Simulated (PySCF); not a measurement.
`C1=CC[C@@H](CF)C=C1`, C$_{7}$H$_{9}$F

Molfile (atoms numbered from 1):
```
C7H9F
     RDKit          3D

 17 17  0  0  0  0  0  0  0  0999 V2000
   -2.8575    1.1472    0.1100 F   0  0  0  0  0  0  0  0  0  0  0  0
   -2.1052    0.0225    0.3474 C   0  0  0  0  0  0  0  0  0  0  0  0
   -0.7253    0.1511   -0.2939 C   0  0  1  0  0  0  0  0  0  0  0  0
    0.0813    1.2396    0.3623 C   0  0  0  0  0  0  0  0  0  0  0  0
    1.4110    1.2055    0.3625 C   0  0  0  0  0  0  0  0  0  0  0  0
    2.1210    0.0854   -0.2273 C   0  0  0  0  0  0  0  0  0  0  0  0
    1.4739   -1.0377   -0.5286 C   0  0  0  0  0  0  0  0  0  0  0  0
    0.0098   -1.1916   -0.2331 C   0  0  0  0  0  0  0  0  0  0  0  0
   -2.0308   -0.0832    1.4351 H   0  0  0  0  0  0  0  0  0  0  0  0
   -2.6633   -0.8214   -0.0723 H   0  0  0  0  0  0  0  0  0  0  0  0
   -0.8766    0.4374   -1.3453 H   0  0  0  0  0  0  0  0  0  0  0  0
   -0.4701    2.0733    0.7694 H   0  0  0  0  0  0  0  0  0  0  0  0
    1.9929    2.0060    0.7938 H   0  0  0  0  0  0  0  0  0  0  0  0
    3.1818    0.1890   -0.3993 H   0  0  0  0  0  0  0  0  0  0  0  0
    1.9871   -1.8965   -0.9353 H   0  0  0  0  0  0  0  0  0  0  0  0
   -0.4450   -1.8978   -0.9298 H   0  0  0  0  0  0  0  0  0  0  0  0
   -0.0922   -1.6167    0.7744 H   0  0  0  0  0  0  0  0  0  0  0  0
  1  2  1  0
  2  3  1  0
  3  4  1  0
  4  5  2  0
  5  6  1  0
  6  7  2  0
  7  8  1  0
  8  3  1  0
  2  9  1  0
  2 10  1  0
  3 11  1  6
  4 12  1  0
  5 13  1  0
  6 14  1  0
  7 15  1  0
  8 16  1  0
  8 17  1  0
M  END
```

Computed with PySCF, quadratic response BHandHLYP/def2-SVPD first hyperpolarisability, Taylor convention, gas phase. Geometry: GFN2-xTB.

Task: What is the first hyperpolarisability, and how does it disperse?

Result: In au, Taylor convention; the vector part is βᵢ = ⅓ Σⱼ (βᵢⱼⱼ + βⱼᵢⱼ + βⱼⱼᵢ); β∥ is 3/5 of the vector part along the dipole, the dipole points from − to +:
```csv
process,λ (nm),β vector norm,β∥,β HRS,depolarisation ratio
"static β(0;0,0)",∞,79.8,-46.8,32.1,5.50
"second harmonic β(−2ω;ω,ω)",1064,83.3,-48.0,34.0,5.44
"Pockels β(−ω;ω,0)",1064,80.9,-47.3,–,–
"second harmonic β(−2ω;ω,ω)",800,86.2,-47.8,35.6,5.43
"Pockels β(−ω;ω,0)",800,81.8,-47.6,–,–
```

Task: Which lowest excitations, dipole and polarisabilities go with it?

Result: S1 4.93 eV (f = 0.131); S2 6.23 eV (f = 0.007); S3 6.89 eV (f = 0.017); dipole 1.94 D; isotropic α 78.6 au static, 79.4 au at 1064 nm, 80.0 au at 800 nm, 82.0 au at 532 nm, 85.4 au at 400 nm.

Run time: the PySCF run behind this (17 atoms in its input) needed 43 s of wall time on one thread of Intel Xeon Platinum 8488C, with a peak memory of 0.91 GiB. The host was shared, so the time is rough.
